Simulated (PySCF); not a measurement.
This PySCF input asks for the NMR shieldings of `InChI=1S/C4H8O3SeSi/c1-2-3(4(5)6)7-9-8/h2-3,8H,1,9H2,(H,5,6)/t3-/m0/s1`; the geometry comes from GFN2-xTB.

```python
import basis_set_exchange as bse
import numpy as np
from pyscf import gto, dft
from pyscf.prop import nmr

atoms = """
C    -2.844980   -0.529178   -0.540691
C    -1.721047   -0.407931    0.137974
C    -0.345506   -0.450295   -0.482972
O     0.557271   -1.093029    0.339571
Si    1.678578   -0.505626    1.355245
Se    3.428470    0.521456    0.302445
C     0.064209    0.996633   -0.701106
O     0.784273    1.582288    0.063334
O    -0.475716    1.543527   -1.777021
H    -2.851244   -0.674551   -1.607742
H    -3.803637   -0.482282   -0.054364
H    -1.707063   -0.261425    1.208454
H    -0.378097   -0.958739   -1.454899
H     2.155000   -1.801923    1.811385
H     1.184713    0.365813    2.411249
H     4.465579   -0.303788    0.850643
H    -0.197800    2.471080   -1.871415
"""
names = dict.fromkeys(["C", "O", "Si", "Se", "H"], "pcSseg-1")
basis = {el: gto.basis.parse(bse.get_basis(n, elements=[el], fmt="nwchem")) for el, n in names.items()}
mol = gto.M(atom=atoms, basis=basis, charge=0, verbose=0)
mf = dft.RKS(mol, xc="PBE0")
mf.grids.level = 2
mf.grids.alignment = dft.numint.BLKSIZE   # the property module wants whole blocks of grid points
mf.conv_tol = 1e-9
mf.kernel()

calc = nmr.RKS(mf)   # GIAO
C = mf.mo_coeff
Co = C[:, mf.mo_occ > 0]
resp = mf.gen_response(singlet=True, hermi=2)
def vind(x):   # induced exchange potential for any number of trial vectors
    d = np.einsum("pi,xij,qj->xpq", C, 2 * x.reshape(-1, C.shape[1], Co.shape[1]), Co, optimize=True)
    return np.einsum("xpq,pi,qj->xij", resp(d - d.transpose(0, 2, 1)), C, Co, optimize=True).ravel()
mo1, _ = nmr.rhf.solve_mo1(calc, with_cphf=vind)
sigma = calc.kernel(mo1)
for i, s in enumerate(sigma):   # ppm
    w = np.linalg.eigvalsh((s + s.T) / 2)
    print("%2d %-2s iso %8.1f  s11 %8.1f  s22 %8.1f  s33 %8.1f" % (i, mol.atom_pure_symbol(i), w.mean(), *w))
```

Task: What are the results?

Result: 
```
 0 C  iso     60.4  s11    -55.2  s22     69.5  s33    166.8
 1 C  iso     40.7  s11    -74.4  s22     58.5  s33    137.8
 2 C  iso    110.6  s11     93.5  s22    105.6  s33    132.7
 3 O  iso    280.3  s11    237.6  s22    282.3  s33    321.1
 4 Si iso    376.5  s11    314.4  s22    377.2  s33    437.8
 5 Se iso   2125.3  s11   1902.3  s22   1981.4  s33   2492.1
 6 C  iso      5.4  s11    -90.9  s22     31.0  s33     76.2
 7 O  iso    -76.0  s11   -305.8  s22   -212.0  s33    289.7
 8 O  iso    137.4  s11     -4.1  s22    179.5  s33    236.8
 9 H  iso     25.9  s11     21.9  s22     25.2  s33     30.6
10 H  iso     26.0  s11     23.0  s22     25.1  s33     29.9
11 H  iso     25.7  s11     22.8  s22     24.0  s33     30.2
12 H  iso     26.7  s11     23.2  s22     26.0  s33     30.9
13 H  iso     26.3  s11     21.2  s22     25.4  s33     32.3
14 H  iso     25.6  s11     20.9  s22     24.7  s33     31.1
15 H  iso     31.2  s11     21.7  s22     24.5  s33     47.4
16 H  iso     25.2  s11     20.4  s22     21.5  s33     33.8
```

These numbers come from an equivalent density-fitted implementation of the same equations, which agrees with the script to about 0.01 ppm for H and up to a few tenths of a ppm for heavy atoms, so last digits may differ.

Relativistic effects, spin–orbit coupling among them, are left out; they matter for Se and for the light atoms bonded to it.

Size and cost of the density-fitted run: 224 basis functions, 110 s wall time on 1 thread of an Arm Neoverse N1, shared host; peak memory 0.99 GiB.
